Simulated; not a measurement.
`CC1OB1O` → `CBOC=O`  (isomerisation)

Gas-phase electronic energies from the program, PBE0-D4/def2-TZVP geometries. CBS: MP2 limit from def2 TZ/QZ plus the TZ coupled-cluster correction, frozen cores. Functionals use def2-TZVPP. One conformer a species, not always the lowest.

Problem. Is it downhill or uphill in electronic energy at CCSD(T)/CBS, and by how much? (Estimate.)

Solution. Computed: Uphill: ΔE = +5.1 kcal/mol.

Problem. What do these levels give: PBE-D4, PBE0-D4, r2SCAN0-D4, BHLYP-D4, CAM-B3LYP-D4, PBE, r2SCAN, RPA@PBE/def2-TZVPP, MP2/def2-TZVPP, CCSD/def2-TZVPP, MP2/def2-QZVPP, SCS-MP2/def2-QZVPP? (Estimate.)

Solution. Computed: PBE-D4 5.5, PBE0-D4 5.8, r2SCAN0-D4 5.3, BHLYP-D4 1.7, CAM-B3LYP-D4 2.9, PBE 5.3, r2SCAN 4.6, RPA@PBE/def2-TZVPP 3.1, MP2/def2-TZVPP 6.1, CCSD/def2-TZVPP 3.7, MP2/def2-QZVPP 6.8, SCS-MP2/def2-QZVPP 4.8 kcal/mol.

Problem. What do rigid-rotor, harmonic-oscillator terms from PBE0-D4/def2-TZVP frequencies (298.15 K, 1 bar) make of the CCSD(T)/CBS value? (Best estimate.)

Solution. Computed: ΔZPE = -2.4 kcal/mol, ΔH = +3.2 kcal/mol, ΔS = 21 J/(mol·K), ΔG = +1.7 kcal/mol.

Largest T1 diagnostic among the species: 0.015.

In def2-TZVPP, CCSD(T) changes the Hartree–Fock value by +8.2 kcal/mol (the triples alone add +0.3 kcal/mol) and MP2 changes it by +10.3 kcal/mol. Leaving LDA and LC-ωPBE aside and taking each functional with its dispersion term where it has one, the values, not all of them listed here, spread over 4.3 kcal/mol, from BLYP-D4 to HSE06-D4. LDA lies +3.6 kcal/mol from PBE without D4. At CCSD(T), def2-SVP lies −3.2 kcal/mol from the extrapolated value and def2-TZVPP −1.1 kcal/mol.

Wall times of runs on species here (10 atoms): BLYP-D4/def2-TZVPP single point (2 runs), 1.8 to 3 s each; BHLYP-D4/def2-TZVPP single point (2 runs), 2.5 to 3.7 s each; CCSD(T)/def2-SVP single point (2 runs), 4.2 to 6.5 s each; PBE0-D4/def2-TZVP vibrational analysis (2 runs), 1.9 to 2.9 min each. They ran on 2 threads of Arm Neoverse V1 or Intel Xeon Platinum 8488C. The hosts were shared, so the times are rough. The program was a development build.
